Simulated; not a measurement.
Task: Spin polarisation of the 7s1 shell in Rg. Start: [Rn] 5f14 6d10 7s(up 0.5, down 0.5); electrons of 7s are moved from spin down to spin up, other shells keep equal spins. Calculated with a radial shooting solver on a logarithmic mesh with Libxc functionals: scalar-relativistic Kohn-Sham, BLYP, spin-polarised, spherical densities, finite nucleus; Fermi nuclear charge, rms radius of each element as measured or else 0.836 A^(1/3) + 0.57 fm. Estimate the energy gained and the exchange splitting at a moment of 1 Bohr magnetons.

Result: At moment 1 the spin-polarisation energy is -0.126 eV and the 7s exchange splitting 0.503 eV, that is 0.503 eV per Bohr magneton; E = -I m^2/4 would give I = 0.505 eV.

Of two timed runs behind this, the shorter took 0.39 s of wall time and the longer 0.4 s, on one thread (processor not recorded).
